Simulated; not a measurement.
Polarisabilities and homonuclear dispersion coefficients (atomic units). Method: scalar-relativistic Kohn-Sham, LB94 model potential, spin-polarised, spherical densities, finite nucleus; open shells are filled with parallel spins first (spin-orbit coupling, left out, can overturn this in heavy ions); Fermi nuclear charge, rms radius of each element as measured or else 0.836 A^(1/3) + 0.57 fm; computed with a radial shooting solver on a logarithmic mesh with Libxc functionals. Response by self-consistent Sternheimer equations with the Hartree and adiabatic LDA kernel, the relativistic mass of each level held fixed and spin-orbit coupling left out. For heavy and open-shell atoms this level of theory can miss by tens of per cent. "Uncoupled" leaves out the induced potential. Quadrupole and octupole values are given only where no p, d or f shell is open.

| species | configuration | alpha1 (bohr^3) | alpha1, uncoupled | alpha2 (bohr^5) | alpha3 (bohr^7) | C6 | C8 | recommended alpha1 |
|---|---|---|---|---|---|---|---|---|
| Ta2+ | [Xe] 4f14 5d3 | 12.83 | 18.34 | - | - | 73.02 | - | - |
| Ho | [Xe] 4f11 6s2 | 109.3 | 194.7 | - | - | 1404 | - | 165 +/- 10 |
| Mg+ | [Ne] 3s1 | 27.13 | 31.49 | 137.9 | 1351 | 104.9 | 3427 | - |
| Co2+ | [Ar] 3d7 | 3.219 | 4.047 | - | - | 9.197 | - | - |
| F | [He] 2s2 2p5 | 3.543 | 4.174 | - | - | 9.256 | - | 3.74 +/- 0.08 |
| Zn+ | [Ar] 3d10 4s1 | 13.55 | 19.12 | 50.30 | 397.0 | 52.27 | 1156 | - |
| Te3+ | [Kr] 4d10 5s2 5p1 | 9.531 | 16.75 | - | - | 49.36 | - | - |
| Sc | [Ar] 3d1 4s2 | 96.58 | 177.1 | - | - | 1075 | - | 97 +/- 10 |

Recommended values: Schwerdtfeger and Nagle, table of static dipole polarisabilities (2023 update), measured or computed.

Cost: 8 timed runs behind this needed 0.4 to 2.2 s of wall time each (median 0.91 s), on one thread (processor not recorded).
